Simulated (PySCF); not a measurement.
H$_{3}$BN, charge +3, singlet, at a GFN2-xTB geometry of the parent state (a state made from the parent by changing its charge); R2SCAN/def2-SV(P) run with PySCF.

PySCF was given this input:
```python
from pyscf import gto, scf, dft

mol = gto.Mole()
mol.atom = '''
    B     0.72191147   -0.07271956    0.28604142
    N    -0.47574358    0.04792259   -0.18850285
    H     1.78645177   -0.17995280    0.70784191
    H    -0.95409398    0.93158201   -0.39777808
    H    -1.11171008   -0.72348951   -0.42075099
'''
mol.basis = 'def2-sv(p)'
mol.charge = 3
mol.verbose = 4
mol.build()

mf = dft.RKS(mol)
mf.xc = 'r2scan'
mf.kernel()
```

The log (banner, timings and long lists left out):

```
PySCF version 2.14.0

[INPUT] verbose = 4
[INPUT] num. atoms = 5
[INPUT] num. electrons = 12
[INPUT] charge = 3
[INPUT] spin (= nelec alpha-beta = 2S) = 0
[INPUT] symmetry False subgroup None
[INPUT] Mole.unit = angstrom
[INPUT] Symbol           X                Y                Z      unit          X                Y                Z       unit  Magmom
[INPUT]  1 B      0.721911470000  -0.072719560000   0.286041420000 AA    1.364214964482  -0.137420052299   0.540539944082 Bohr   0.0
[INPUT]  2 N     -0.475743580000   0.047922590000  -0.188502850000 AA   -0.899025071720   0.090560570280  -0.356218760200 Bohr   0.0
[INPUT]  3 H      1.786451770000  -0.179952800000   0.707841910000 AA    3.375904580044  -0.340061507349   1.337627349389 Bohr   0.0
[INPUT]  4 H     -0.954093980000   0.931582010000  -0.397778080000 AA   -1.802976319296   1.760434861472  -0.751691629555 Bohr   0.0
[INPUT]  5 H     -1.111710080000  -0.723489510000  -0.420750990000 AA   -2.100827581118  -1.367197027896  -0.795104137740 Bohr   0.0

nuclear repulsion = 28.5585872845689
number of shells = 18
number of NR pGTOs = 60
number of NR cGTOs = 34
basis = def2-sv(p)
ecp = {}

******** <class 'pyscf.dft.rks.RKS'> ********
method = RKS
initial guess = minao
damping factor = 0
level_shift factor = 0
DIIS = <class 'pyscf.scf.diis.CDIIS'>
diis_start_cycle = 1
diis_space = 8
diis_damp = 0
SCF conv_tol = 1e-09
SCF conv_tol_grad = None
SCF max_cycles = 50
direct_scf = True
direct_scf_tol = 1e-13
XC library pyscf.dft.libxc version 7.1.2
    S. Lehtola, C. Steigemann, M. J. T. Oliveira, and M. A. L. Marques,  SoftwareX 7, 1–5 (2018)
XC functionals = r2scan
    J. W. Furness, A. D. Kaplan, J. Ning, J. P. Perdew, and J. Sun,  J. Phys. Chem. Lett. 11, 8208–8215 (2020)
    J. W. Furness, A. D. Kaplan, J. Ning, J. P. Perdew, and J. Sun,  J. Phys. Chem. Lett. 11, 9248–9248 (2020)
    J. W. Furness, A. D. Kaplan, J. Ning, J. P. Perdew, and J. Sun,  J. Phys. Chem. Lett. 11, 8208–8215 (2020)
    J. W. Furness, A. D. Kaplan, J. Ning, J. P. Perdew, and J. Sun,  J. Phys. Chem. Lett. 11, 9248–9248 (2020)
radial grids:
    Treutler-Ahlrichs [JCP 102, 346 (1995); DOI:10.1063/1.469408] (M4) radial grids

becke partition: Becke, JCP 88, 2547 (1988); DOI:10.1063/1.454033
pruning grids: <function nwchem_prune>
grids dens level: 3
symmetrized grids: False
atomic radii adjust function: <function treutler_atomic_radii_adjust>
small_rho_cutoff = 0
Set gradient conv threshold to 3.16228e-05
Initial guess from minao.
tot grids = 57376
init E= -81.3201420986813
  HOMO = -0.465719971644021  LUMO = -0.37556612816426  gap/eV = 2.45321
cycle= 1 E= -78.8162974065839  delta_E=  2.5  |g|= 0.751  |ddm|= 2.16
  HOMO = -1.63414437610321  LUMO = -1.29237863869226  gap/eV = 9.29992
cycle= 2 E= -77.6674081907225  delta_E= 1.15  |g|= 1.95  |ddm|= 1.94
  HOMO = -1.37241320331904  LUMO = -1.3668942002241  gap/eV = 0.15018
cycle= 3 E= -78.4057207541117  delta_E= -0.738  |g|= 0.928  |ddm|= 0.858
  HOMO = -1.42515759770466  LUMO = -1.28130335802358  gap/eV = 3.91447
cycle= 4 E= -78.9043696668579  delta_E= -0.499  |g|= 0.546  |ddm|=  1.9
  HOMO = -1.35596831636033  LUMO = -1.30323264934538  gap/eV = 1.43501
cycle= 5 E= -78.9589083968842  delta_E= -0.0545  |g|= 0.342  |ddm|= 0.272
  HOMO = -1.39105549908614  LUMO = -1.2711972207205  gap/eV = 3.26151
cycle= 6 E= -78.213624283367  delta_E= 0.745  |g|= 1.21  |ddm|=  1.9
  HOMO = -1.39635782405939  LUMO = -1.26562900768429  gap/eV = 3.55731
cycle= 7 E= -78.1941794340549  delta_E= 0.0194  |g|= 1.23  |ddm|= 0.0376
  HOMO = -1.40350806331941  LUMO = -1.2575006279541  gap/eV = 3.97306
cycle= 8 E= -78.1777980379721  delta_E= 0.0164  |g|= 1.25  |ddm|= 0.022
  HOMO = -1.4013449386879  LUMO = -1.25239073541952  gap/eV = 4.05325
cycle= 9 E= -78.1806563447642  delta_E= -0.00286  |g|= 1.25  |ddm|= 0.00647
  HOMO = -1.38788667922138  LUMO = -1.27020125883912  gap/eV = 3.20238
cycle= 10 E= -78.2199509084687  delta_E= -0.0393  |g|= 1.19  |ddm|= 0.0592
  HOMO = -1.36688916076295  LUMO = -1.29232957735043  gap/eV = 2.02887
cycle= 11 E= -78.2619236753105  delta_E= -0.042  |g|= 1.13  |ddm|= 0.0577
  HOMO = -1.39345177718149  LUMO = -1.26846288223692  gap/eV = 3.40112
cycle= 12 E= -78.2109190470018  delta_E= 0.051  |g|= 1.21  |ddm|= 0.068
  HOMO = -1.32138594384162  LUMO = -1.31318594165302  gap/eV = 0.22313
cycle= 13 E= -78.3794985957411  delta_E= -0.169  |g|= 0.939  |ddm|= 0.258
  HOMO = -1.2615657380771  LUMO = -1.19247927408623  gap/eV = 1.87994
cycle= 14 E= -78.3946299409007  delta_E= -0.0151  |g|= 1.41  |ddm|= 2.12
  HOMO = -1.3266916781497  LUMO = -1.19688673050772  gap/eV = 3.53217
cycle= 15 E= -78.7773403300798  delta_E= -0.383  |g|= 0.861  |ddm|= 0.525
  HOMO = -1.36915176385381  LUMO = -1.27772987057127  gap/eV = 2.48772
cycle= 16 E= -78.9334767304057  delta_E= -0.156  |g|= 0.456  |ddm|= 0.389
  HOMO = -1.39774957829449  LUMO = -1.26488934419395  gap/eV = 3.61531
cycle= 17 E= -78.1743599301437  delta_E= 0.759  |g|= 1.25  |ddm|= 1.94
  HOMO = -1.39842666273974  LUMO = -1.26166824947921  gap/eV = 3.72139
cycle= 18 E= -78.1730433883697  delta_E= 0.00132  |g|= 1.25  |ddm|= 0.00249
  HOMO = -1.3963344904921  LUMO = -1.26320710453708  gap/eV = 3.62258
cycle= 19 E= -78.1777722658882  delta_E= -0.00473  |g|= 1.25  |ddm|= 0.00657
  HOMO = -1.39623096299574  LUMO = -1.26230963611242  gap/eV = 3.64418
cycle= 20 E= -78.176672590638  delta_E= 0.0011  |g|= 1.25  |ddm|= 0.00645
  HOMO = -1.39847801836599  LUMO = -1.25982144575488  gap/eV = 3.77304
cycle= 21 E= -78.1722524925126  delta_E= 0.00442  |g|= 1.25  |ddm|= 0.0118
  HOMO = -1.39438996964327  LUMO = -1.26198326548656  gap/eV = 3.60297
cycle= 22 E= -78.1821582550594  delta_E= -0.00991  |g|= 1.24  |ddm|= 0.0151
  HOMO = -1.39047872032431  LUMO = -1.26275809011326  gap/eV = 3.47546
cycle= 23 E= -78.2074783556665  delta_E= -0.0253  |g|= 1.21  |ddm|= 0.0488
  HOMO = -1.32411795732469  LUMO = -1.30329156031255  gap/eV = 0.56672
cycle= 24 E= -78.9607349935247  delta_E= -0.753  |g|= 0.34  |ddm|=  1.9
  HOMO = -1.331633487097  LUMO = -1.30348072015068  gap/eV = 0.76608
cycle= 25 E= -78.3503284765069  delta_E= 0.61  |g|= 0.988  |ddm|= 1.86
  HOMO = -1.3404666709268  LUMO = -1.30935394638411  gap/eV = 0.84662
cycle= 26 E= -78.3297951803872  delta_E= 0.0205  |g|= 1.03  |ddm|= 0.0387

WARN: HOMO -1.3214620794498 == LUMO -1.32086430160988

cycle= 27 E= -78.3984697951536  delta_E= -0.0687  |g|= 0.942  |ddm|= 0.201
  HOMO = -1.3410678104317  LUMO = -1.31742065751377  gap/eV = 0.64347
cycle= 28 E= -78.9662269770094  delta_E= -0.568  |g|= 0.295  |ddm|= 1.83
  HOMO = -1.34085982140748  LUMO = -1.30124966250643  gap/eV = 1.07785
cycle= 29 E= -78.3316674913169  delta_E= 0.635  |g|= 1.02  |ddm|= 1.85
  HOMO = -1.33318597844258  LUMO = -1.32990767813163  gap/eV = 0.08921
cycle= 30 E= -78.9985680762022  delta_E= -0.667  |g|= 0.213  |ddm|= 1.79
  HOMO = -1.35426146400208  LUMO = -1.3112197235142  gap/eV = 1.17123
cycle= 31 E= -78.3437971962083  delta_E= 0.655  |g|= 1.03  |ddm|= 1.73
  HOMO = -1.36207658574671  LUMO = -1.3513418768072  gap/eV = 0.29211
cycle= 32 E= -78.6406529986549  delta_E= -0.297  |g|= 0.924  |ddm|= 0.675
  HOMO = -1.3932417867729  LUMO = -1.35005206959011  gap/eV = 1.17525
cycle= 33 E= -78.963505846598  delta_E= -0.323  |g|= 0.28  |ddm|= 1.63
  HOMO = -1.36820808195568  LUMO = -1.34795810405767  gap/eV = 0.55103
cycle= 34 E= -78.969175433444  delta_E= -0.00567  |g|= 0.264  |ddm|= 0.076
  HOMO = -1.35549607346143  LUMO = -1.35328534106407  gap/eV = 0.06016
cycle= 35 E= -78.5212235640284  delta_E= 0.448  |g|=    1  |ddm|=  1.7
  HOMO = -1.35584627914417  LUMO = -1.34325457165843  gap/eV = 0.34264
cycle= 36 E= -78.3156235918857  delta_E= 0.206  |g|= 1.05  |ddm|= 0.584
  HOMO = -1.35543900442225  LUMO = -1.3174808094036  gap/eV = 1.03290
cycle= 37 E= -78.3203827004958  delta_E= -0.00476  |g|= 1.04  |ddm|= 0.182
  HOMO = -1.35489908812076  LUMO = -1.34739938032537  gap/eV = 0.20408
cycle= 38 E= -78.6697260145673  delta_E= -0.349  |g|= 0.883  |ddm|= 0.816
  HOMO = -1.38553836487539  LUMO = -1.35346166912884  gap/eV = 0.87285
cycle= 39 E= -78.9663429452847  delta_E= -0.297  |g|= 0.269  |ddm|= 1.59
  HOMO = -1.3878076559875  LUMO = -1.3509442932577  gap/eV = 1.00310
cycle= 40 E= -78.9651621308871  delta_E= 0.00118  |g|= 0.271  |ddm|= 0.111
  HOMO = -1.43320283098872  LUMO = -1.34876940528697  gap/eV = 2.29755
cycle= 41 E= -78.9520077279867  delta_E= 0.0132  |g|= 0.318  |ddm|= 0.0933
  HOMO = -1.42405397009803  LUMO = -1.35391131137905  gap/eV = 1.90868
cycle= 42 E= -78.9561178333213  delta_E= -0.00411  |g|=  0.3  |ddm|= 0.0216
  HOMO = -1.41089954894997  LUMO = -1.35859787893673  gap/eV = 1.42320
cycle= 43 E= -78.9608707469754  delta_E= -0.00475  |g|= 0.278  |ddm|= 0.0252
  HOMO = -1.4009850524429  LUMO = -1.29849007167441  gap/eV = 2.78903
cycle= 44 E= -78.1858885885906  delta_E= 0.775  |g|= 1.24  |ddm|= 1.88
  HOMO = -1.41854841574729  LUMO = -1.25799553495478  gap/eV = 4.36887
cycle= 45 E= -78.137070722764  delta_E= 0.0488  |g|= 1.31  |ddm|= 0.0704
  HOMO = -1.41854611767136  LUMO = -1.25587587910154  gap/eV = 4.42648
cycle= 46 E= -78.1359294742771  delta_E= 0.00114  |g|= 1.31  |ddm|= 0.00304
  HOMO = -1.42389032435695  LUMO = -1.24855981690576  gap/eV = 4.77099
cycle= 47 E= -78.1233131305588  delta_E= 0.0126  |g|= 1.33  |ddm|= 0.0165
  HOMO = -1.42136910367074  LUMO = -1.24911781626761  gap/eV = 4.68720
cycle= 48 E= -78.1291988850006  delta_E= -0.00589  |g|= 1.32  |ddm|= 0.00824
  HOMO = -1.42637907729183  LUMO = -1.24506068226975  gap/eV = 4.93392
cycle= 49 E= -78.120792726483  delta_E= 0.00841  |g|= 1.33  |ddm|= 0.0106
  HOMO = -1.4240069697491  LUMO = -1.24760743875716  gap/eV = 4.80008
cycle= 50 E= -78.1263907885637  delta_E= -0.0056  |g|= 1.32  |ddm|= 0.0129
SCF not converged.
SCF energy = -78.1263907885637
```

The run did not converge; its last values are not results.
